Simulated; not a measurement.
Relaxation of NbSe(OEt)3 (C6H15NbO3Se) (charge 0, singlet) with RKS r2SCAN-D4/def2-SVP.

Positions (Å) and forces (eV/Å) at steps 15, 16, 19, 20, 21, 22 of 22:

```xyz
26
step=15 energy=-79490.8182 eV
Nb   -0.002   -0.008   -0.134   -0.001    0.001   -0.029
Se    0.060   -0.032    2.176    0.000    0.000    0.014
O     1.541    0.836   -0.788    0.000   -0.005    0.002
C     2.776    1.478   -0.543    0.051    0.026    0.029
C     3.717    0.590    0.250   -0.048   -0.016   -0.029
H     3.213    1.741   -1.525   -0.021   -0.012    0.049
H     2.584    2.425   -0.001    0.011   -0.055   -0.030
H     4.672    1.108    0.429    0.000   -0.003   -0.001
H     3.271    0.331    1.224    0.018    0.011   -0.044
H     3.925   -0.344   -0.300   -0.011    0.051    0.029
O    -1.526    0.930   -0.699    0.004    0.002    0.001
C    -2.679    1.677   -0.370   -0.050    0.035    0.035
C    -2.325    2.936    0.399    0.039   -0.036   -0.034
H    -3.196    1.924   -1.317    0.027   -0.013    0.052
H    -3.361    1.036    0.223    0.044    0.040   -0.036
H    -3.236    3.505    0.643    0.003    0.001   -0.001
H    -1.811    2.679    1.340   -0.023    0.011   -0.046
H    -1.660    3.583   -0.199   -0.040   -0.038    0.035
O    -0.074   -1.773   -0.769   -0.003    0.002    0.002
C    -0.134   -3.158   -0.496   -0.005   -0.057    0.033
C    -1.367   -3.512    0.315    0.011    0.049   -0.032
H    -0.134   -3.688   -1.467    0.000    0.025    0.048
H     0.786   -3.455    0.045   -0.054    0.018   -0.030
H    -1.397   -4.595    0.516   -0.002    0.002   -0.001
H    -1.358   -2.978    1.280    0.000   -0.021   -0.043
H    -2.285   -3.234   -0.231    0.051   -0.016    0.030
26
step=16 energy=-79490.8196 eV
Nb   -0.002   -0.009   -0.129    0.000    0.000    0.018
Se    0.059   -0.033    2.181    0.000    0.000   -0.007
O     1.538    0.845   -0.778    0.006    0.000   -0.006
C     2.771    1.488   -0.522    0.027    0.040    0.003
C     3.725    0.579    0.228   -0.030   -0.035   -0.007
H     3.196    1.789   -1.498   -0.023   -0.015    0.058
H     2.576    2.413    0.056    0.015   -0.060   -0.033
H     4.679    1.097    0.417   -0.002   -0.004    0.000
H     3.290    0.283    1.198    0.022    0.016   -0.051
H     3.935   -0.333   -0.356   -0.014    0.056    0.033
O    -1.532    0.922   -0.689   -0.004    0.004   -0.006
C    -2.684    1.667   -0.348   -0.053    0.004    0.007
C    -2.320    2.949    0.376    0.048   -0.009   -0.011
H    -3.228    1.885   -1.288    0.031   -0.013    0.060
H    -3.343    1.036    0.280    0.045    0.046   -0.039
H    -3.229    3.517    0.630    0.005    0.000   -0.001
H    -1.779    2.721    1.310   -0.030    0.012   -0.053
H    -1.678    3.585   -0.256   -0.042   -0.043    0.038
O    -0.064   -1.776   -0.759   -0.002   -0.005   -0.005
C    -0.123   -3.159   -0.475    0.021   -0.044    0.005
C    -1.382   -3.514    0.293   -0.014    0.043   -0.009
H    -0.084   -3.698   -1.441   -0.001    0.028    0.057
H     0.780   -3.443    0.101   -0.060    0.017   -0.033
H    -1.411   -4.595    0.503   -0.002    0.004    0.000
H    -1.410   -2.971    1.254    0.002   -0.027   -0.050
H    -2.281   -3.248   -0.288    0.056   -0.015    0.033
26
step=19 energy=-79490.8231 eV
Nb   -0.002   -0.009   -0.102    0.003   -0.001   -0.010
Se    0.059   -0.031    2.207    0.000    0.000    0.010
O     1.528    0.866   -0.747    0.002    0.005   -0.002
C     2.756    1.509   -0.467   -0.002    0.026   -0.006
C     3.746    0.554    0.169    0.000   -0.025    0.006
H     3.148    1.906   -1.422   -0.010   -0.006    0.028
H     2.563    2.371    0.199    0.006   -0.023   -0.020
H     4.698    1.069    0.374    0.000   -0.004    0.000
H     3.347    0.169    1.122    0.011    0.005   -0.026
H     3.948   -0.299   -0.499   -0.006    0.023    0.020
O    -1.546    0.902   -0.660   -0.007   -0.001    0.000
C    -2.691    1.646   -0.294   -0.019   -0.016   -0.004
C    -2.311    2.979    0.317    0.019    0.014    0.004
H    -3.299    1.788   -1.207    0.011   -0.005    0.025
H    -3.292    1.048    0.418    0.014    0.015   -0.021
H    -3.214    3.549    0.586    0.003    0.002   -0.001
H    -1.712    2.824    1.229   -0.011    0.006   -0.024
H    -1.720    3.578   -0.395   -0.014   -0.015    0.020
O    -0.040   -1.778   -0.729    0.003   -0.004   -0.001
C    -0.098   -3.157   -0.421    0.024   -0.010   -0.006
C    -1.414   -3.520    0.235   -0.022    0.011    0.006
H     0.039   -3.714   -1.366    0.000    0.012    0.026
H     0.751   -3.410    0.242   -0.022    0.006   -0.019
H    -1.447   -4.598    0.460   -0.003    0.002   -0.001
H    -1.537   -2.965    1.179   -0.001   -0.012   -0.025
H    -2.260   -3.278   -0.429    0.022   -0.006    0.019
26
step=20 energy=-79490.8229 eV rejected
Nb   -0.001   -0.009   -0.086    0.001    0.001   -0.043
Se    0.059   -0.031    2.222    0.001    0.000    0.027
O     1.521    0.880   -0.731    0.013    0.011    0.004
C     2.747    1.520   -0.437    0.043   -0.013    0.021
C     3.756    0.540    0.136   -0.051    0.017   -0.023
H     3.120    1.970   -1.377   -0.011   -0.031    0.059
H     2.555    2.346    0.276    0.019   -0.043   -0.032
H     4.708    1.052    0.350   -0.003   -0.001   -0.001
H     3.377    0.105    1.076    0.011    0.025   -0.054
H     3.953   -0.277   -0.577   -0.015    0.040    0.031
O    -1.554    0.888   -0.644   -0.017    0.007    0.008
C    -2.695    1.633   -0.266   -0.008    0.048    0.025
C    -2.305    2.994    0.285    0.008   -0.056   -0.030
H    -3.336    1.736   -1.162    0.038    0.006    0.059
H    -3.264    1.055    0.488    0.026    0.040   -0.037
H    -3.204    3.567    0.562    0.003   -0.003   -0.002
H    -1.676    2.879    1.184   -0.031   -0.004   -0.052
H    -1.743    3.573   -0.468   -0.027   -0.035    0.035
O    -0.024   -1.779   -0.713    0.002   -0.018    0.005
C    -0.084   -3.155   -0.392   -0.033   -0.031    0.025
C    -1.431   -3.523    0.204    0.042    0.036   -0.028
H     0.106   -3.722   -1.323   -0.020    0.026    0.057
H     0.734   -3.391    0.317   -0.046    0.004   -0.032
H    -1.467   -4.599    0.438    0.001    0.002   -0.001
H    -1.605   -2.959    1.137    0.016   -0.021   -0.050
H    -2.246   -3.294   -0.503    0.041   -0.006    0.029
26
step=21 energy=-79490.8227 eV rejected
Nb   -0.002   -0.009   -0.096    0.001    0.000   -0.014
Se    0.059   -0.031    2.213    0.000    0.000    0.014
O     1.525    0.874   -0.740    0.001   -0.002   -0.004
C     2.752    1.514   -0.452   -0.028   -0.046    0.000
C     3.749    0.548    0.153    0.031    0.050    0.002
H     3.135    1.935   -1.396    0.022    0.024   -0.062
H     2.561    2.356    0.234   -0.017    0.062    0.052
H     4.701    1.060    0.363   -0.001    0.001    0.000
H     3.360    0.139    1.097   -0.022   -0.025    0.060
H     3.948   -0.285   -0.534    0.017   -0.062   -0.050
O    -1.550    0.895   -0.652    0.000    0.002   -0.002
C    -2.693    1.641   -0.281    0.052   -0.004   -0.005
C    -2.308    2.984    0.301   -0.057    0.006    0.007
H    -3.315    1.765   -1.183   -0.034    0.007   -0.057
H    -3.277    1.055    0.448   -0.041   -0.045    0.053
H    -3.209    3.556    0.575   -0.001   -0.001    0.001
H    -1.696    2.848    1.205    0.035   -0.007    0.056
H    -1.733    3.572   -0.427    0.041    0.045   -0.052
O    -0.032   -1.779   -0.721   -0.003   -0.001   -0.003
C    -0.092   -3.156   -0.407   -0.023    0.045   -0.001
C    -1.421   -3.520    0.221    0.025   -0.051    0.003
H     0.069   -3.717   -1.342    0.009   -0.031   -0.059
H     0.740   -3.401    0.275    0.061   -0.015    0.050
H    -1.455   -4.597    0.450    0.001    0.000    0.000
H    -1.567   -2.961    1.156   -0.009    0.032    0.058
H    -2.249   -3.285   -0.462   -0.062    0.015   -0.049
26
step=22 energy=-79490.8235 eV
Nb   -0.001   -0.009   -0.102   -0.002    0.000    0.014
Se    0.059   -0.031    2.208    0.000    0.000   -0.009
O     1.527    0.870   -0.746    0.001    0.001   -0.002
C     2.754    1.512   -0.460   -0.001   -0.001    0.001
C     3.747    0.551    0.162    0.000    0.001    0.000
H     3.143    1.921   -1.410    0.000    0.001    0.000
H     2.561    2.365    0.216    0.000    0.000    0.001
H     4.699    1.065    0.370    0.000    0.000    0.000
H     3.352    0.154    1.110    0.000   -0.001    0.000
H     3.949   -0.293   -0.516    0.000    0.000   -0.001
O    -1.548    0.899   -0.657   -0.001    0.000    0.000
C    -2.692    1.643   -0.288    0.002    0.000   -0.002
C    -2.309    2.982    0.310    0.000   -0.001    0.000
H    -3.308    1.777   -1.195   -0.001    0.000    0.000
H    -3.285    1.050    0.433    0.001    0.000    0.002
H    -3.211    3.553    0.582    0.000    0.000    0.000
H    -1.704    2.836    1.218    0.001    0.001    0.000
H    -1.726    3.577   -0.410    0.000    0.000   -0.001
O    -0.036   -1.779   -0.727    0.001   -0.001   -0.001
C    -0.095   -3.157   -0.414   -0.001    0.002    0.000
C    -1.418   -3.520    0.229    0.001    0.000    0.000
H     0.054   -3.717   -1.355    0.001   -0.001    0.000
H     0.747   -3.406    0.258    0.000    0.000    0.002
H    -1.451   -4.597    0.457    0.000    0.000    0.000
H    -1.552   -2.962    1.169   -0.001    0.001    0.000
H    -2.256   -3.282   -0.444    0.000    0.000   -0.001
```

In the def2 sets Nb takes a core potential; there is no spin–orbit coupling. The relaxation made no stability test and no search for a lower SCF solution.

Timing: the r2SCAN-D4/def2-SVP relaxation behind this (26 atoms in its input) took 3 min (wall time) on 4 threads of Arm Neoverse V2. The command was `dft run in.yaml --threads 4 --pin off --events-out ev --progress --plain --max-ram 6963MiB`. The host was shared, and the program was a development build.
